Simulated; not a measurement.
A set of 12 reactions (redistribution), with CCSD(T)/CBS values in kJ/mol:

```
                                                                                                                                                     reaction     ΔE
                                                                               `CC(=O)O[SiH3]` + `C[O][SnH]([OH])[OH]` → `CO[SiH2]OC(C)=O` + `[OH][SnH2][OH]`  -73.8
                                                                                                  `[MgH2]` + `CO[Si](S)(Cl)OC` → `C[O][MgH]` + `CO[SiH](S)Cl`   -7.4
                                                                                          `[NH2][InH][NH2]` + `[AlH2][Br]` → `[NH2][InH2]` + `[NH2][AlH][Br]`  -88.5
                                                  `[NH2][Mo]([NH2])(=[O])=[S]` + `C[CH2][In]([F])[SH]` → `[NH2][Mo](=[O])([F])=[S]` + `C[CH2][In]([NH2])[SH]`    4.9
                                                                                                    `N[SiH2]CCl` + `SS[SiH2]Cl` → `N[SiH2]SS` + `ClC[SiH2]Cl`   -8.5
                                                                                      `[SiH3][O][Mg][O][SiH3]` + `CCBSC` → `CCBS[SiH3]` + `C[O][Mg][O][SiH3]`  124.3
                                                                     `C[O][Sn]([OH])([F])[Cl]` + `C=C(O)[SiH3]` → `[OH][Sn]([OH])([F])[Cl]` + `C=C([SiH3])OC`  -25.3
`C#[C][Ti]([Cl])([Cl])[Cl]` + `CC1=CC(C(F)(F)F)=[O+][Ti-]([F])([F])([F])[O]1` → `CC1=CC(C(F)(F)F)=[O+][Ti-]([Cl])([Cl])([Cl])[O]1` + `C#[C][Ti]([F])([F])[F]`   16.3
                                                                `[CH3][Zn][Se]C(F)(F)F` + `CN([SiH3])[SiH3]` → `[CH3][Zn][N]([SiH3])[SiH3]` + `C[Se]C(F)(F)F`   22.1
                                                                      `CC(=O)O[Si](F)(Cl)Cl` + `O[SiH2]O[SiH2]F` → `O[SiH2]O[Si](F)(Cl)Cl` + `CC(=O)O[SiH2]F`  -12.2
                                                                             `F[SiH](F)[O][GeH3]` + `O=C(S)N[SiH3]` → `O=C(S)[NH][GeH3]` + `F[SiH](F)O[SiH3]`  -36.3
                                                                                                 `[OH][SnH]([Cl])[Br]` + `BCI` → `[OH][SnH2][Br]` + `BC(Cl)I`  170.0
```

Calculated with an electronic-structure code (gas phase, PBE0-D4/def2-TZVP geometries, no zero-point term in ΔE). CBS: MP2 limit from def2 TZ/QZ plus the TZ coupled-cluster correction, frozen cores. DFT in def2-TZVPP. B3LYP here is the variant with VWN-RPA as its local correlation; programs differ in this. Elements past krypton have def2 core potentials. For Br, Ge, I, In, Mg, Mo, Se, Sn, Ti outer-core shells are correlated without core-valence functions, which leaves a few kJ/mol of doubt a bond. Scalar relativity is left out up to krypton. One conformer a species, not always the lowest. Close contacts that the SMILES don't draw, and that count in the energies: I···B 2.50 Å in `BCI`; I···B 2.47 Å in `BC(Cl)I`.

(1) Give the mean, mean absolute and largest difference (level minus CCSD(T)/CBS, kJ/mol) for: r2SCAN-D4, PBE0-D4, B3LYP-D4, ωB97M-V, B2PLYP, PBE, r2SCAN, B3LYP, HF/def2-TZVPP, CCSD(T)/def2-TZVPP, MP2/def2-QZVPP, HF/CBS(def2), MP2/CBS(def2), CCSD/CBS(def2). (Estimate.)

The largest T1 diagnostic in the set is 0.025, for `[NH2][Mo]([NH2])(=[O])=[S]` (customary mark 0.02).

CCSD(T)/CBS is a level of theory with its own doubt, and the functionals carry their triple-zeta basis error, so these figures describe this set and don't rank the functionals.

Results:

(1) The calculation gave: 
```csv
level,mean,mean absolute,largest
r2SCAN-D4,-2.7,3.7,-12.0
PBE0-D4,-2.1,5.2,-14.2
B3LYP-D4,-1.1,4.5,-9.4
ωB97M-V,-1.3,4.5,10.8
B2PLYP,-1.8,2.2,-6.8
PBE,-3.5,5.3,-17.7
r2SCAN,-2.7,3.3,-12.0
B3LYP,-1.9,3.9,-8.7
HF/def2-TZVPP,2.5,7.6,19.7
CCSD(T)/def2-TZVPP,-1.8,3.2,7.3
MP2/def2-QZVPP,-1.2,2.1,-7.7
HF/CBS(def2),2.7,7.3,21.5
MP2/CBS(def2),-0.4,2.0,-4.9
CCSD/CBS(def2),0.4,1.5,4.2
```

Wall times of runs on species here (3 to 18 atoms): PBE0-D4/def2-TZVPP single point (48 runs), 0.41 to 15 s each on 2 to 11 threads, plus one NVIDIA H100 GPU for 9 of the runs; r2SCAN-D4/def2-TZVPP single point (48 runs), 0.76 to 15 s each on 2 to 11 threads, plus one NVIDIA H100 GPU for 9 of the runs; B97M-V/def2-TZVPP single point (40 runs), 1.1 to 26 s each on 2 to 11 threads, plus one NVIDIA H100 GPU for 4 of the runs; wB97M-V/def2-TZVPP single point (48 runs), 1.3 to 42 s each on 2 to 11 threads, plus one NVIDIA H100 GPU for 9 of the runs; PBE0-D4/def2-TZVP relaxation (48 runs), 1.1 s to 4.1 min each on 2 to 11 threads, plus one NVIDIA H100 GPU for 11 of the runs; PBE0-D4/def2-TZVP vibrational analysis (38 runs), 3.1 s to 6.2 min each on 2 to 4 threads, plus one NVIDIA H100 GPU for 4 of the runs. They ran on various AMD EPYC, Arm Neoverse and Intel Xeon processors (where recorded). Some hosts and some GPUs were shared, so the times are rough. The program was a development build.
